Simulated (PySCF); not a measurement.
# How methods differ on the ionisation energy of Mt(67+)

Mt(67+) [Kr] 4d6 [4d3/2^4 4d5/2^2, M_J = 4] → Mt(68+) [Kr] 4d5 [4d3/2^4 4d5/2^1, M_J = 5/2], as a difference of total energies. Computed with PySCF 2.14 in an even-tempered Gaussian basis (15 s from 13 bohr⁻², ratio 2.8; 14 p from 17 bohr⁻², ratio 2.8; 9 d from 17 bohr⁻², ratio 2.8; 3 f from 67 bohr⁻², ratio 3), with the two-component X2C-1e Hamiltonian. Correlated levels: [Ar] 3d10 frozen; the 86 highest virtual spinors dropped. "Screened" scales the spin-orbit matrix elements by Boettger's factors to mimic the two-electron term; Breit and QED terms are absent.

```json
{"method": "GHF (spin-free)", "ionisation energy (eV)": "4877.5"}
{"method": "GMP2 (spin-free)", "ionisation energy (eV)": "4877.8"}
{"method": "GHF (screened spin-orbit)", "ionisation energy (eV)": "4829.7"}
{"method": "GMP2 (screened spin-orbit)", "ionisation energy (eV)": "4829.3"}
```

Breit and QED terms and the two-electron picture change are absent.

The spin-free rows relax to the high-spin LS determinant and lack the spin-orbit shift.

The labels give the starting determinants; with spin-orbit coupling the two ends relaxed to ⟨J²⟩ = 20.00, ⟨L²⟩ = 14.45, ⟨S²⟩ = 3.05 and ⟨J²⟩ = 8.75, ⟨L²⟩ = 7.78, ⟨S²⟩ = 2.97.

For comparison: 4830 ± 40 eV (theoretical estimate listed by NIST; NIST Atomic Spectra Database, ionization energies).
